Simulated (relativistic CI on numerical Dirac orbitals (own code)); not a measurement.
## No78+: q coefficients and field-shift factors

Method of calculation: Dirac-Coulomb-Breit CI, separate exchange-only KLI orbitals for each configuration, derivatives by finite differences, unscaled Slater integrals, QED left out (own radial code, finite nucleus).

Configuration list (outside the closed core [Ne]): 3s2 3p6 3d6, 3s2 3p5 3d7, 3s2 3p4 3d8, 3s 3p6 3d7, 3p6 3d8, 3s 3p5 3d8, 3s2 3p6 3d5 4s, 3s2 3p6 3d5 4p. Levels of other configurations are missing.

With x = (α/α₀)² − 1 an excitation energy changes as ω = ω₀ + qx; K = 2q/ω₀ is the relative enhancement. Terms are leading LS components, so labels can repeat. The field-shift factor is F = δν/δ⟨r²⟩ for the transition from the lowest level.

Lowest level 3s2 3p6 3d6 3F_4.

```tsv
Level	ω₀ (cm⁻¹)	q (cm⁻¹)	K	F (GHz/fm²)
3s2 3p6 3d6 3P_2	110289	23960	0.435	-0.362
3s2 3p6 3d6 3P_0	371289	66260	0.357	14.4
3s2 3p6 3d6 5D_4	2486394	2.666e+06	2.14	357
3s2 3p6 3d6 5D_3	2492243	2.688e+06	2.16	357
3s2 3p6 3d6 5D_1	2559412	2.703e+06	2.11	359
3s2 3p6 3d6 3H_6	2560712	2.617e+06	2.04	358
3s2 3p6 3d6 3G_5	2571323	2.639e+06	2.05	357
3s2 3p6 3d6 3F_2	2677513	2.678e+06	2	356
3s2 3p6 3d6 3D_3	2693911	2.669e+06	1.98	360
3s2 3p6 3d6 3P_0	2797387	2.675e+06	1.91	361
3s2 3p6 3d6 1G_4	2871356	2.675e+06	1.86	367
3s2 3p6 3d6 3F_3	2897959	2.686e+06	1.85	367
3s2 3p6 3d6 3P_1	2901151	2.717e+06	1.87	367
```

At this charge energies of transitions that change n are usually good to better than 1 %, and those within a shell (Δn = 0) to a few per cent.
